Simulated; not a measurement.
trans-[Co(NCS)2(acac)2]- (C₁₂H₁₄CoN₂O₄S₂⁻), relaxed as a singlet with RKS PBE-D4/def2-SVP, starting from the GFN2-xTB geometry. Force threshold 0.03 eV/Å.

The restricted singlet is unstable towards broken spin symmetry in Hartree–Fock (as tested in another run); at PBE-D4/def2-SVP this wasn't settled.

Start:

```csv
atom,x (Å),y (Å),z (Å)
C1,-1.540,-1.819,1.837
C2,1.544,1.821,-1.819
C3,-2.256,0.208,-1.708
C4,-3.541,0.934,-2.051
C5,-1.873,-0.882,-2.493
C6,-0.703,-1.599,-2.234
C7,-0.352,-2.766,-3.136
C8,2.251,-0.213,1.709
C9,3.532,-0.945,2.057
C10,1.874,0.883,2.488
C11,0.704,1.600,2.229
C12,0.362,2.778,3.120
Co13,-0.003,-0.003,0.002
N14,-0.951,-1.130,1.096
N15,0.945,1.124,-1.093
O16,-1.624,0.658,-0.718
O17,0.111,-1.366,-1.304
O18,1.616,-0.665,0.721
O19,-0.115,1.361,1.305
S20,-2.343,-2.763,2.828
S21,2.357,2.772,-2.794
H22,-4.020,0.506,-2.926
H23,-4.216,0.877,-1.199
H24,-3.318,1.984,-2.230
H25,-2.497,-1.177,-3.321
H26,-1.103,-2.915,-3.906
H27,-0.262,-3.665,-2.530
H28,0.615,-2.577,-3.597
H29,4.025,-0.500,2.915
H30,3.297,-1.986,2.267
H31,4.197,-0.921,1.196
H32,2.501,1.182,3.312
H33,1.097,2.908,3.909
H34,-0.622,2.617,3.557
H35,0.313,3.678,2.511
```

Problem. Estimate the energy that the relaxation releases and the steps that it takes.

Solution. 9.1 kcal/mol, in 4 steps; 28 s on 2 threads of AMD EPYC 7R13 on a shared host and a share (18 GiB) of an NVIDIA H100 80GB HBM3. No frequencies were taken in this run, so the end may be a saddle point.

Problem. Does the start keep its bonding and symmetry?

Solution. By distances, no bond broke or formed. The bond that changes most is Co13–N14, from 1.83 to 1.88 Å (atoms count from 1). Point group Ci at the start, Ci at the end, both within 0.05 Å.

Problem. Predict the relaxed structure.

Solution. 
```xyz
35

C    -1.568   -1.856    1.882
C     1.574    1.858   -1.865
C    -2.254    0.235   -1.684
C    -3.538    0.965   -2.023
C    -1.850   -0.871   -2.464
C    -0.673   -1.610   -2.220
C    -0.318   -2.778   -3.119
C     2.251   -0.237    1.683
C     3.531   -0.973    2.027
C     1.849    0.871    2.460
C     0.671    1.609    2.217
C     0.324    2.786    3.106
Co   -0.003   -0.003    0.001
N    -0.972   -1.156    1.124
N     0.966    1.151   -1.122
O    -1.638    0.711   -0.677
O     0.170   -1.399   -1.288
O     1.632   -0.716    0.678
O    -0.175    1.394    1.289
S    -2.388   -2.819    2.908
S     2.407    2.831   -2.872
H    -4.042    0.543   -2.913
H    -4.225    0.917   -1.154
H    -3.312    2.036   -2.199
H    -2.485   -1.170   -3.308
H    -1.070   -2.945   -3.912
H    -0.219   -3.695   -2.503
H     0.672   -2.592   -3.584
H     4.048   -0.536    2.901
H     3.295   -2.037    2.231
H     4.209   -0.954    1.149
H     2.487    1.173    3.301
H     1.062    2.937    3.916
H    -0.681    2.626    3.547
H     0.264    3.705    2.487
```
Bond lengths: 8 × C–C 1.41 to 1.52 Å; 4 × C–O 1.27 Å; 4 × Co–O 1.91 Å; 2 × Co–N 1.88 Å; 2 × C–N 1.19 Å; 2 × C–S 1.63 Å; 14 × C–H 1.10 to 1.11 Å.
